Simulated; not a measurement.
All numbers were calculated with an electronic-structure code.

A structure relaxed at PBE0-D4/def2-TZVP, charge 0, multiplicity 1:

Cartesian coordinates in Å:
```
C 0.399 2.465 -0.475
C 0.404 1.342 -0.035
Si 0.375 -0.369 0.594
P -1.490 -1.359 -0.190
H 0.397 3.459 -0.860
H 0.302 -0.342 2.077
H 1.630 -1.046 0.180
H -0.961 -1.496 -1.501
H -1.055 -2.653 0.210
```

(1) Give its formula and SMILES.

(2) Summarise the bond lengths by kind.

Answers

(1) C2H5PSi, `C#C[SiH2]P`.

(2) 1 × C–C 1.206 Å; 1 × C–H 1.066 Å; 1 × C–Si 1.823 Å; 1 × P–Si 2.253 Å; 2 × H–Si 1.485 Å; 2 × H–P 1.421 to 1.422 Å.

Wall time of a run on this molecule: PBE0-D4/def2-TZVP vibrational analysis, 2.7 min. It ran on 2 threads of Arm Neoverse V1. Shared host; development build.
